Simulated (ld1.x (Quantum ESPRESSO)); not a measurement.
Th: one change to a TM semilocal potential, before and after

```
Element                 : Th
Generator               : ld1.x (Quantum ESPRESSO) 7.5
Type                    : norm-conserving Troullier–Martins (semilocal form)
Functional              : PBE
Relativity              : scalar-relativistic
Frozen core             : [Xe] 4f14 5d10 6s2
Valence charge          : 10
Reference configuration : 5f0 6p6 6d2 7s2 7p0
Partial waves           : 7s (bound): rc 2.75 bohr; 6p (bound): rc 2.95 bohr; 6d (bound): rc 3.70 bohr; 5f (bound, empty): rc 2.05 bohr
Local potential         : the f channel
Core correction         : Bessel-smoothed model core inside 1.35 bohr
```

All-electron outer shells of the reference configuration (PBE, scalar-relativistic, ld1.x):

```
shell  level (eV)  outermost node (bohr)  outermost maximum (bohr)
   5d      -90.90                   0.44                      0.83
   6s      -45.89                   0.81                      1.42
   6p      -23.33                   0.93                      1.67
   7s       -4.41                   1.82                      3.53
   5f       -3.80                   0.46                      1.15
   6d       -3.08                   1.13                      2.43
   7p       -1.25                   2.27                      4.89
```

Change: wave 6d (bound): rc 3.70 bohr becomes 6d (bound): rc 4.26 bohr.

Cutoffs: the cutoffs (Ry, on a coarse ladder) from which the occupation-weighted sum of valence levels, in a spherical-Bessel basis at the reference potential, stays within 10 and 1 mRy of its value at 400 Ry; they do not see the model core or the augmentation charge, which bear on the density cutoff. Errors are all-electron minus pseudo energies relative to the spin-unpolarised reference configuration.

Predict the effect on cutoff, ghosts and configuration errors.

The potential gets neither clearly harder nor softer (15 Ry and 30 Ry → 15 Ry and 30 Ry); of the 6 tests that both files solve, the error grows in 1 and shrinks in 2 by more than 15 % and 0.3 meV (median size 9.2 → 11.6 meV); neither file shows a bound ghost at the reference potential, the only one tested. A semilocal file is local in each channel, so a ghost entry of none says nothing of the separable form that plane-wave codes build from it.

```csv
quantity,base,changed
"cutoff, loose",15 Ry,15 Ry
"cutoff, tight",30 Ry,30 Ry
bound ghosts,none,none
"tests counted (converged, no solver errors)",6 of 7,6 of 7
"error for 5f0 6p6 6d2 7s1 7p0, meV [ΔE 6.89 eV]",+1.0,+0.4
"error for 5f0 6p6 6d2 7s0 7p0, meV [ΔE 19.07 eV]",-17,-23
"error for 5f0 6p6 6d1 7s0 7p0, meV [ΔE 37.89 eV]",+1.4,+0.6
"error for 5f0 6p6 6d2 7s1.5 7p0, meV [ΔE 2.81 eV]",-0.1,-0.1
"error for 5f0 6p5 6d2 7s2 7p0, meV [ΔE 27.62 eV]",+133,+123
"error for 5f1 6p6 6d2 7s0 7p0, meV [ΔE 7.96 eV]",-94,-97
```

Base: The cutoffs count occupied waves only; the empty 5f level needs 60 Ry at the loose tolerance. Tests not counted: 5f0 6p6 6d2 7s0 7p2 (solver errors, printed error -37.7 eV). Changed file: The cutoffs count occupied waves only; the empty 5f level needs 60 Ry at the loose tolerance. Tests not counted: 5f0 6p6 6d2 7s0 7p2 (solver errors, printed error -37.7 eV).

Of two timed runs behind this, the shorter took 2.4 s of wall time and the longer 3.5 s, on one thread (processor not recorded).
